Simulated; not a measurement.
`CN(C)N[SiH3]` and `CN(C)[SiH2]S` differ in one atom or group.

PBE0-D4/def2-TZVP geometries, multiplicity 1. Each molecule was computed in one conformer, which needn't be the lowest.

```csv
property,`CN(C)N[SiH3]`
HOMO–LUMO gap (PBE/def2-TZVPP) / eV,5.05
HOMO–LUMO gap (ωB97M-V/def2-TZVPP) / eV,11.15
LUMO energy (B3LYP/def2-TZVPP) / eV,0.31
LUMO energy (PBE/def2-TZVPP) / eV,-0.27
HOMO energy (PBE0/def2-TZVPP) / eV,-6.68
HOMO–LUMO gap (PBE0/def2-TZVPP) / eV,7.25
```

Q: What does the change do to each property? (Estimate.)

A: The calculation gave: 
```csv
property,`CN(C)[SiH2]S`,shift
HOMO–LUMO gap (PBE/def2-TZVPP) / eV,4.84,-0.21
HOMO–LUMO gap (ωB97M-V/def2-TZVPP) / eV,10.84,-0.31
LUMO energy (B3LYP/def2-TZVPP) / eV,0.11,-0.20
LUMO energy (PBE/def2-TZVPP) / eV,-0.47,-0.20
HOMO energy (PBE0/def2-TZVPP) / eV,-6.57,0.11
HOMO–LUMO gap (PBE0/def2-TZVPP) / eV,6.96,-0.29
```

With PBE0 the HOMO rises by 0.11 eV and the LUMO falls by 0.18 eV, so the gap narrows by about 0.29 eV. PBE moves the HOMO by 0.01 eV and ωB97M-V by 0.21 eV.

Positive LUMOs are unbound, so they and the gaps depend on the basis.

B3LYP here is the variant with VWN-RPA as its local correlation; programs differ in this.

Wall-clock times of runs on species here (14 to 15 atoms): PBE0-D4/def2-TZVPP single point (2 runs), 4 s each; wB97M-V/def2-TZVPP single point (2 runs), 15 to 16 s each; PBE0-D4/def2-TZVP relaxation (2 runs), 31 to 48 s each. They ran on 4 threads of Arm Neoverse V1 or Arm Neoverse V2. The hosts were shared with other jobs. The program was a development build.
